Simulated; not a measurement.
Reaction (cleavage of the Si–Si bond): `BN[SiH2][SiH3]` + `CCB(O)S` → `CCB(S)O[SiH3]` + `BN[SiH3]`

Computed with an electronic-structure code on PBE0-D4/def2-TZVP structures; ΔE is electronic, products minus reactants. CBS: MP2 limit from def2 TZ/QZ plus the TZ coupled-cluster correction, frozen cores. DFT in def2-TZVPP. B3LYP here is the variant with VWN-RPA as its local correlation; programs differ in this. One conformer a species, not always the lowest.

```tsv
level	ΔE (eV)
r2SCAN-D4	-0.84
PBE0-D4	-0.73
B3LYP-D4	-0.93
r2SCAN	-0.83
B3LYP	-0.90
HF/def2-TZVPP	-1.17
MP2/def2-QZVPP	-1.02
HF/CBS(def2)	-1.20
```

**Question.** What does CCSD(T)/CBS give? (An estimate is asked.)

**Answer.** Computed: -0.93 eV. The listed levels differ from it by 0.09, 0.20, 0.00, 0.10, 0.03, -0.24, -0.09, -0.27 eV.

Largest T1 diagnostic among the species: 0.013.

From PBE to PBE0 (25 % exact exchange), in def2-TZVPP and without D4, ΔE moves by −0.09 eV. In def2-TZVPP, CCSD(T) changes the Hartree–Fock value by +0.25 eV (the triples alone add +0.03 eV) and MP2 changes it by +0.16 eV.

CCSD(T)/CBS has its own doubt, a few kJ/mol and more with outer-core shells, so smaller differences from it don't rank the levels.

Wall-clock times of runs on species here: PBE0-D4/def2-TZVP vibrational analysis (3 runs), 32 s to 3 min each. They ran on 4 threads of Arm Neoverse V1 or Arm Neoverse V2. Shared hosts; development build.
